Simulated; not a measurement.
AlH6N (SMILES N.[AlH3]) moved off its minimum; all values from the program, cores frozen in correlated methods.
(charge 0, multiplicity 1)
```xyz
8

Al    -0.5340    -0.0663     0.4061
H      0.0374    -0.7655     1.6841
H     -1.0858     1.3270     0.6698
H     -1.5407    -0.9369    -0.4245
N      1.0321     0.1577    -0.7500
H      0.7583     0.5820    -1.5779
H      1.4440    -0.7518    -1.0218
H      1.7498     0.7661    -0.2906
```

```csv
level,largest force (eV/Å),on atom,rms difference from CCSD(T)/cc-pV(T+d)Z (eV/Å),dipole (D)
HF/def2-TZVPP,2.88,N5,0.270,6.56
PBE/def2-TZVPP,2.70,H6,0.126,6.24
r2SCAN/def2-TZVPP,2.67,N5,0.028,6.39
B3LYP/def2-TZVPP,2.67,N5,0.035,6.33
wB97M-V/def2-TZVPP,2.72,N5,0.053,6.37
MP2/cc-pV(T+d)Z,2.73,N5,0.039,6.42
CCSD(T)/cc-pV(T+d)Z,2.69,N5,0.000,6.38
```

The differences count from one level among others, with limits of its own. Forces at CCSD(T)/cc-pV(T+d)Z (eV/Å):

| atom | Fx | Fy | Fz |
|---|---|---|---|
| Al1 | -0.866 | -0.834 | 0.736 |
| H2 | 0.433 | -0.266 | 0.324 |
| H3 | -0.133 | 1.256 | 0.022 |
| H4 | -0.066 | -0.340 | -0.495 |
| N5 | 1.959 | -0.844 | 1.642 |
| H6 | -0.560 | 1.187 | -2.003 |
| H7 | -0.070 | 0.757 | 0.437 |
| H8 | -0.696 | -0.917 | -0.663 |
